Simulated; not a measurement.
Results of a calculation; reference values are marked as such.
Species: Zn3+. Configuration: [Ne] 3s2 3p5.75 3d9 4f0.25 (fractional occupations, a model configuration). Code: a radial shooting solver on a logarithmic mesh with Libxc functionals. Model: Dirac Kohn-Sham, LDA (Slater exchange, Perdew-Zunger correlation), spin-unpolarised, spherical densities, finite nucleus; open shells fill j = l - 1/2 first; Fermi nuclear charge, rms radius 3.9283 fm.

Spin-orbit splittings of the eigenvalues, e(l+1/2) - e(l-1/2), with zeta = 2 splitting/(2l+1) and mean radii in bohr:

2p: occ. 6; splitting (eV) 23.83; zeta (eV) 15.89; <r> j=l-1/2 0.1961; <r> j=l+1/2 0.1995
3p: occ. 5.75; splitting (eV) 3.144; zeta (eV) 2.096; <r> j=l-1/2 0.6978; <r> j=l+1/2 0.7080
3d: occ. 9; splitting (eV) 0.4061; zeta (eV) 0.1624; <r> j=l-1/2 0.8040; <r> j=l+1/2 0.8086
4f: occ. 0.25; splitting (eV) 0.0002125; zeta (eV) 0.00006071; <r> j=l-1/2 4.999; <r> j=l+1/2 4.999

Cost: the calculation behind this took 0.13 s on one thread (processor not recorded).
